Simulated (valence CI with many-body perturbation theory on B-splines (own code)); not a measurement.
E1 transitions of Rf71+

Calculated by valence CI with perturbative core correlation (CI+MBPT): five valence electrons over a frozen Dirac-Fock core [Ar] 3d10, a basis of 9 s, 9 p, 8 d, 6 f, 3 g, 1 h functions for each j, with the one-electron correlation potential Σ1, the two-electron term Σ2, the three-electron term Σ3, Breit, model QED; selected CI, second order for the rest (own B-spline code, finite nucleus).

The last digits are not significant, and no measured levels were compared; by estimate large intervals hold to a few tenths of a per cent, small ones and those within an open d or f shell to about a per cent. Among the levels kept, up to 550 cm⁻¹ of a level comes from second order outside the variational space, and about a tenth of that is noise between levels of different J, which matters for small intervals.

Lines 1 to 50 of 224 in falling wavelength, among levels below 10586 × 10³ cm⁻¹, chosen from the strongest by gf and those to the six lowest levels. Wavelengths and rates use the calculated energies. Electric multipoles are in the length gauge, E1 and E2 with the static RPA response of the core. Weak lines are less certain than strong ones. Lines between different terms over intervals too small for the method are left out, as are lines whose strength nearly cancels.

Levels are named by their leading jj configuration (3d3/2^4 stands for four electrons in 3d with j = 3/2), which in mixed levels can hold well under half, so a name can repeat and another be missing. Letters in brackets count levels of one name in rising energy.

```tsv
λ vac (Å)	Upper	Lower	A (s⁻¹)	S (a.u.)
82.76	(4s 4p1/2^2 4p3/2 4d3/2) J=5/2 [a]	(4s^2 4p1/2 4p3/2 4d3/2) J=3/2 [b]	8.87e+09	1.49e-02
76.10	(4s 4p1/2^2 4p3/2 4d3/2) J=7/2	(4s^2 4p1/2 4p3/2 4d3/2) J=5/2 [b]	2.35e+10	4.10e-02
71.83	(4s 4p1/2^2 4p3/2 4d3/2) J=3/2 [b]	(4s^2 4p1/2 4p3/2 4d3/2) J=1/2 [b]	9.21e+09	6.74e-03
71.38	(4s 4p1/2^2 4p3/2 4d3/2) J=3/2 [b]	(4s^2 4p1/2 4p3/2 4d3/2) J=3/2 [b]	2.09e+10	1.50e-02
70.71	(4s 4p1/2^2 4p3/2 4d5/2) J=9/2	(4s^2 4p1/2 4p3/2 4d5/2) J=9/2	2.59e+10	4.52e-02
70.52	(4s 4p1/2^2 4p3/2 4d5/2) J=7/2 [a]	(4s^2 4p1/2 4p3/2 4d5/2) J=7/2 [b]	1.61e+10	2.23e-02
69.59	(4s 4p1/2^2 4p3/2 4d3/2) J=5/2 [a]	(4s^2 4p1/2 4p3/2 4d3/2) J=7/2	7.64e+09	7.63e-03
69.34	(4s 4p1/2^2 4p3/2 4d5/2) J=7/2 [a]	(4s^2 4p1/2 4p3/2 4d5/2) J=5/2 [b]	2.25e+10	2.96e-02
68.79	(4s 4p1/2^2 4p3/2^2) J=5/2	(4s^2 4p1/2 4p3/2^2) J=5/2	2.93e+10	2.82e-02
68.38	(4s 4p1/2^2 4p3/2 4d3/2) J=1/2 [b]	(4s^2 4p1/2 4p3/2 4d3/2) J=1/2 [b]	2.90e+10	9.16e-03
67.04	(4s 4p1/2^2 4p3/2 4d5/2) J=9/2	(4s^2 4p1/2 4p3/2 4d5/2) J=7/2 [a]	4.70e+10	6.99e-02
66.91	(4s 4p1/2^2 4p3/2 4d3/2) J=5/2 [b]	(4s^2 4p1/2 4p3/2 4d3/2) J=5/2 [b]	2.21e+10	1.96e-02
66.85	(4s 4p1/2^2 4p3/2 4d3/2) J=5/2 [a]	(4s^2 4p1/2 4p3/2 4d3/2) J=3/2 [a]	1.16e+10	1.02e-02
66.75	(4s 4p1/2^2 4p3/2 4d5/2) J=5/2 [a]	(4s^2 4p1/2 4p3/2 4d5/2) J=5/2 [a]	3.65e+10	3.22e-02
66.57	(4s 4p1/2^2 4p3/2 4d5/2) J=7/2 [b]	(4s^2 4p1/2 4p3/2 4d5/2) J=7/2 [b]	1.34e+10	1.56e-02
66.54	(4s 4p1/2^2 4p3/2 4d3/2) J=3/2 [a]	(4s^2 4p1/2 4p3/2 4d3/2) J=3/2 [a]	2.81e+10	1.64e-02
66.31	(4s 4p1/2^2 4p3/2 4d3/2) J=1/2 [a]	(4s^2 4p1/2 4p3/2 4d3/2) J=1/2 [a]	4.34e+10	1.25e-02
66.31	(4s 4p1/2^2 4p3/2 4d3/2) J=1/2 [a]	(4s^2 4p1/2 4p3/2 4d3/2) J=3/2 [a]	1.96e+10	5.63e-03
66.26	(4s 4p1/2^2 4p3/2 4d3/2) J=5/2 [a]	(4s^2 4p1/2 4p3/2 4d3/2) J=5/2 [a]	3.65e+10	3.15e-02
66.24	(4s 4p1/2^2 4p3/2 4d3/2) J=7/2	(4s^2 4p1/2 4p3/2 4d3/2) J=7/2	3.79e+10	4.35e-02
65.95	(4s 4p1/2^2 4p3/2 4d3/2) J=3/2 [a]	(4s^2 4p1/2 4p3/2 4d3/2) J=5/2 [a]	3.08e+10	1.74e-02
65.89	(4s 4p1/2^2 4p3/2^2) J=5/2	(4s^2 4p1/2 4p3/2^2) J=3/2	4.16e+10	3.52e-02
65.65	(4s 4p1/2^2 4p3/2 4d5/2) J=5/2 [a]	(4s^2 4p1/2 4p3/2 4d5/2) J=3/2 [a]	4.66e+10	3.91e-02
65.52	(4s 4p1/2^2 4p3/2 4d5/2) J=7/2 [b]	(4s^2 4p1/2 4p3/2 4d5/2) J=5/2 [b]	2.18e+10	2.42e-02
64.90	(4s 4p1/2^2 4p3/2 4d5/2) J=1/2	(4s^2 4p1/2 4p3/2 4d5/2) J=3/2 [b]	7.82e+10	2.11e-02
64.37	(4s 4p1/2^2 4p3/2 4d5/2) J=3/2 [b]	(4s^2 4p1/2 4p3/2 4d5/2) J=1/2	4.06e+10	2.14e-02
64.04	(4s 4p1/2^2 4p3/2^2) J=1/2	(4s^2 4p1/2 4p3/2^2) J=1/2	9.37e+10	2.43e-02
63.73	(4s 4p1/2^2 4p3/2 4d5/2) J=3/2 [b]	(4s^2 4p1/2 4p3/2 4d5/2) J=3/2 [b]	5.48e+10	2.80e-02
63.49	(4s 4p1/2^2 4p3/2^2) J=3/2	(4s^2 4p1/2 4p3/2^2) J=1/2	1.12e+08	5.67e-05
63.27	(4s 4p1/2^2 4p3/2 4d5/2) J=3/2 [a]	(4s^2 4p1/2 4p3/2 4d5/2) J=5/2 [a]	6.90e+10	3.45e-02
63.22	(4s 4p1/2^2 4p3/2 4d3/2) J=7/2	(4s^2 4p1/2 4p3/2 4d3/2) J=5/2 [a]	8.28e+09	8.26e-03
62.43	(4s 4p1/2^2 4p3/2 4d5/2) J=7/2 [a]	(4s^2 4p1/2 4p3/2 4d5/2) J=9/2	3.11e+10	2.99e-02
62.27	(4s 4p1/2^2 4p3/2 4d5/2) J=3/2 [a]	(4s^2 4p1/2 4p3/2 4d5/2) J=3/2 [a]	1.89e+10	9.01e-03
61.16	(4s 4p1/2^2 4p3/2 4d5/2) J=5/2 [b]	(4s^2 4p1/2 4p3/2 4d5/2) J=7/2 [b]	9.47e+10	6.42e-02
60.27	(4s 4p1/2^2 4p3/2 4d5/2) J=5/2 [b]	(4s^2 4p1/2 4p3/2 4d5/2) J=5/2 [b]	3.36e+10	2.18e-02
59.94	(4s 4p1/2^2 4p3/2^2) J=3/2	(4s^2 4p1/2 4p3/2^2) J=5/2	1.08e+11	4.58e-02
59.80	(4s^2 4p1/2 4p3/2^2) J=3/2	(4s^2 4p1/2^2 4d5/2) J=5/2	5.30e+06	2.24e-06
59.55	(4s 4p1/2^2 4p3/2 4d5/2) J=7/2 [a]	(4s^2 4p1/2 4p3/2 4d5/2) J=7/2 [a]	1.45e+10	1.21e-02
59.31	(4s 4p1/2^2 4p3/2 4d5/2) J=7/2 [b]	(4s^2 4p1/2 4p3/2 4d5/2) J=9/2	6.98e+10	5.75e-02
59.23	(4s 4p1/2^2 4p3/2 4d3/2) J=3/2 [b]	(4s^2 4p1/2 4p3/2 4d3/2) J=1/2 [a]	1.75e+10	7.17e-03
59.17	(4s 4p1/2^2 4p3/2 4d3/2) J=5/2 [b]	(4s^2 4p1/2 4p3/2 4d3/2) J=7/2	1.03e+11	6.33e-02
58.76	(4s 4p1/2^2 4p3/2 4d3/2) J=3/2 [b]	(4s^2 4p1/2 4p3/2 4d3/2) J=5/2 [a]	5.71e+10	2.29e-02
58.18	(4s 4p1/2^2 4p3/2^2) J=1/2	(4s^2 4p1/2 4p3/2^2) J=3/2	6.44e+08	1.25e-04
57.72	(4s 4p1/2^2 4p3/2^2) J=3/2	(4s^2 4p1/2 4p3/2^2) J=3/2	3.63e+10	1.38e-02
57.60	(4s^2 4p1/2 4p3/2^2) J=5/2	(4s^2 4p1/2^2 4d5/2) J=5/2	1.12e+06	6.34e-07
57.33	(4s 4p1/2^2 4p3/2 4d5/2) J=3/2 [b]	(4s^2 4p1/2 4p3/2 4d5/2) J=5/2 [a]	2.14e+10	7.97e-03
57.18	(4s 4p1/2^2 4p3/2 4d3/2) J=5/2 [b]	(4s^2 4p1/2 4p3/2 4d3/2) J=3/2 [a]	9.48e+09	5.25e-03
56.86	(4s 4p1/2^2 4p3/2 4d3/2) J=1/2 [b]	(4s^2 4p1/2 4p3/2 4d3/2) J=3/2 [a]	8.30e+10	1.51e-02
56.71	(4s 4p1/2^2 4p3/2 4d5/2) J=7/2 [b]	(4s^2 4p1/2 4p3/2 4d5/2) J=7/2 [a]	3.28e+10	2.36e-02
52.36	(4s 4p1/2^2 4p3/2 4d3/2) J=5/2 [a]	(4s 4p1/2^2 4p3/2^2) J=3/2	1.77e+10	7.53e-03
```

The run behind this took 4.1 min of wall time on one thread of Arm Neoverse V1. The host was shared with other jobs.
